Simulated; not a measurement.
Calculated with an electronic-structure code (gas phase, PBE0-D4/def2-TZVP geometries, no zero-point term in ΔE). CCSD(T)/CBS adds triple-zeta CCSD(T) − MP2 to the extrapolated MP2 energy (def2 sets, frozen cores). This one scheme is used for every species. DFT in def2-TZVPP. B3LYP here is the variant with VWN-RPA as its local correlation; programs differ in this. Elements past krypton have def2 core potentials. For Sn outer-core shells are correlated without core-valence functions, which leaves a few kJ/mol of doubt a bond.

Consider the cleavage of the Si–Sn bond: `C[Si](F)(F)[SnH3]` + H–F → `C[Si](F)(F)F` + `[SnH4]`.

CCSD(T)/CBS gives -145.7 kJ/mol.

Another level gave -135.3 kJ/mol. Which?
A. MP2/def2-TZVPP
B. B3LYP/def2-TZVPP
C. PBE-D4/def2-TZVPP
D. PBE/def2-TZVPP

D. PBE -135.3, B3LYP -157.4, PBE-D4 -129.9, MP2/def2-TZVPP -153.3 kJ/mol.

Largest T1 diagnostic among the species: 0.013.

From PBE to PBE0 (25 % exact exchange), in def2-TZVPP and without D4, ΔE moves by −8.1 kJ/mol. The D4 term adds +8.7 kJ/mol with B3LYP and +5.1 kJ/mol with PBE0; it sums over pairs of atoms, weighted by their polarisabilities, and B3LYP, whose exchange is more repulsive, gets the larger term.

CCSD(T)/CBS has its own doubt, a few kJ/mol and more with outer-core shells, so smaller differences from it don't rank the levels.

Wall-clock times of runs on species here (2 to 11 atoms): PBE-D4/def2-TZVPP single point (4 runs), 0.2 to 4.3 s each; PBE0-D4/def2-TZVP vibrational analysis (3 runs), 1.2 to 71 s each. They ran on 2 threads of AMD EPYC 7R13 (where recorded). Some hosts were shared, so the times are rough. The program was a development build.
